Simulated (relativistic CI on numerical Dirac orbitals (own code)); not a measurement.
# Slater and spin-orbit integrals, Cm I

Calculated at this level of theory: Dirac-Coulomb-Breit CI, orbitals from a KLI potential per configuration, a model potential for QED, valence Slater integrals scaled by 0.85, P86 correlation energy added to each configuration (own radial code, finite nucleus).

Slater integrals F^k, G^k are unscaled and averaged over j, outside the closed core [Rn] 7s2; ζ comes from projecting the Hamiltonian with its Breit term on Σ l·s of the shell.

- 5f7 6d: F^2(5f,5f) = 79616, F^4(5f,5f) = 51652, F^6(5f,5f) = 37801, ζ(5f) = 2913.5, F^2(5f,6d) = 22406, F^4(5f,6d) = 11397, G^1(5f,6d) = 12964, G^3(5f,6d) = 9312.1, G^5(5f,6d) = 6903.7, ζ(6d) = 1004.7 cm⁻¹; <r>(5f) = 1.242, <r^2>(5f) = 1.915, <r>(6d) = 3.354, <r^2>(6d) = 13.95 (bohr units).
- 5f8: F^2(5f,5f) = 74915, F^4(5f,5f) = 48307, F^6(5f,5f) = 35258, ζ(5f) = 2727.6 cm⁻¹; <r>(5f) = 1.316, <r^2>(5f) = 2.235 (bohr units).

In this model ζ of a weakly bound d, f or g electron outside closed shells comes out too small, for d by up to a factor of two or three and at times with the wrong sign; that of an outer p electron is too small as well.

Correlation outside the listed configurations is missing or only estimated: errors of thousands of cm⁻¹ between configurations and terms are usual at this charge. Rates and lifetimes follow the computed energies and can be off by large factors. The fine structure of a lone outer electron comes out too small, for d and f at times inverted, and misplaced configurations move strength between like terms.

Averages of the first 2 configurations, taken without configuration mixing, which lowers the lowest level and can move excited configurations by several eV; other configurations of the list can lie among them:

| Configuration | Parity | States | Average energy above the lowest level (eV) |
| --- | --- | --- | --- |
| 5f7 6d | odd | 34320 | 9.3 |
| 5f8 | even | 3003 | 7.9 |

Cost: the calculation behind this took 7.6 s of wall time on one thread (processor not recorded).
